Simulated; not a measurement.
The input (input.yaml):

```yaml
crystal:
  lattice:
    - [6.98, 0.0, 0.0]
    - [0.0, 6.98, 0.0]
    - [0.0, 0.0, 6.98]
  atoms:
    - { symbol: Li, position: [0.0, 0.0, 0.0] }
    - { symbol: Li, position: [0.5, 0.0, 0.0] }
    - { symbol: Li, position: [0.0, 0.5, 0.0] }
    - { symbol: Li, position: [0.0, 0.0, 0.5] }
    - { symbol: Li, position: [0.25, 0.25, 0.25] }
    - { symbol: Li, position: [0.5, 0.5, 0.0] }
    - { symbol: Li, position: [0.5, 0.0, 0.5] }
    - { symbol: Li, position: [0.75, 0.25, 0.25] }
    - { symbol: Li, position: [0.0, 0.5, 0.5] }
    - { symbol: Li, position: [0.25, 0.75, 0.25] }
    - { symbol: Li, position: [0.25, 0.25, 0.75] }
    - { symbol: Li, position: [0.5, 0.5, 0.5] }
    - { symbol: Li, position: [0.75, 0.75, 0.25] }
    - { symbol: Li, position: [0.75, 0.25, 0.75] }
    - { symbol: Li, position: [0.25, 0.75, 0.75] }
    - { symbol: Li, position: [0.75, 0.75, 0.75] }
    - { symbol: H, position: [0.2467877, 0.1336528, -0.0034601] }
basis:
  ecutwfc: 500.0
kpoints:
  mp_grid: { grid: [3, 3, 3] }
hamiltonian:
  xc: r2scan
  dispersion: d3bj
scf:
  occupations: { method: gaussian, width: 0.05 }
  lower_state_search: "off"
relax:
  f_tol: 0.03
  max_steps: 60
  adjacent_minimum: "off"
```

Command:

```bash
$ dft run input.yaml --threads 4 --pin off --max-ram 10240MiB --backend cpu --events-out ev --progress --plain --runs-dir out
```

Hardware: 4 threads of Intel(R) Xeon(R) Platinum 8259CL CPU @ 2.50GHz (Skylake/Cascade Lake), with other jobs on the host.

Question: Roughly how long does this run take, and how much memory?

Answer: 69 s, with a peak of 0.89 GiB, for 7 ionic steps.
